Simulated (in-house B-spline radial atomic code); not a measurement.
Whole-atom quantities along the 48-electron series, configuration [Kr] 4d10 4f2. Computed with a B-spline radial code for spherical atoms: non-relativistic Hartree-Fock, average of the configuration, point nuclei.

For ions that NIST doesn't list, the configuration is carried over from the isoelectronic series.

This level leaves out relativity, spin-orbit splitting included, which matters for heavy ions.

```tsv
ion	Z	E/Z² (Eh)	Σ<r²> (bohr²)	n(0)/Z³ (bohr⁻³)	Lamb diamagnetic shielding (ppm)	repulsion over attraction
No54+	102	-2.9545	2.2357	0.72397	11789.7	0.09255
Lr55+	103	-2.9604	2.1785	0.72419	11918.5	0.091756
Rf56+	104	-2.9661	2.1235	0.72441	12047.2	0.090975
Db57+	105	?	?	?	?	?
Sg58+	106	-2.9774	2.0198	0.72483	12304.7	0.08945
Bh59+	107	-2.9828	1.9707	0.72504	12433.5	0.088706
Hs60+	108	-2.9882	1.9235	0.72524	12562.2	0.087973
Mt61+	109	-2.9935	1.8779	0.72544	12691	0.087252
Ds62+	110	-2.9987	1.834	0.72564	12819.7	0.086542
Rg63+	111	-3.0038	1.7916	0.72583	12948.5	0.085844
Cn64+	112	?	?	?	?	?
Fl66+	114	-3.0187	1.673	0.7264	13334.7	0.083811
Mc67+	115	-3.0235	1.6361	0.72658	13463.4	0.083155
Lv68+	116	-3.0283	1.6004	0.72676	13592.2	0.082507
Ts69+	117	?	?	?	?	?
Og70+	118	-3.0375	1.5325	0.72711	13849.6	0.081242
```

(1) Fill in the row of Db57+.

(2) Fill in the row of Cn64+.

(3) Fill in the row of Ts69+.

(4) With what power of Z does the column «Σ<r²> (bohr²)» change over this range?

Answers

(1) E/Z² (Eh): -2.9718; Σ<r²> (bohr²): 2.0707; n(0)/Z³ (bohr⁻³): 0.72462; Lamb diamagnetic shielding (ppm): 12176; repulsion over attraction: 0.090206.

(2) E/Z² (Eh): -3.0089; Σ<r²> (bohr²): 1.7507; n(0)/Z³ (bohr⁻³): 0.72603; Lamb diamagnetic shielding (ppm): 13077.2; repulsion over attraction: 0.085156.

(3) E/Z² (Eh): -3.0329; Σ<r²> (bohr²): 1.5659; n(0)/Z³ (bohr⁻³): 0.72694; Lamb diamagnetic shielding (ppm): 13720.9; repulsion over attraction: 0.08187.

(4) A fit of the logarithm of its size against log Z from Z = 102 to 118 has slope -2.59. Unscreened non-relativistic hydrogenic orbitals would give -2.

Cost: 16 timed runs behind this needed 0.05 to 0.09 s of wall time each (median 0.08 s), on one thread (processor not recorded).
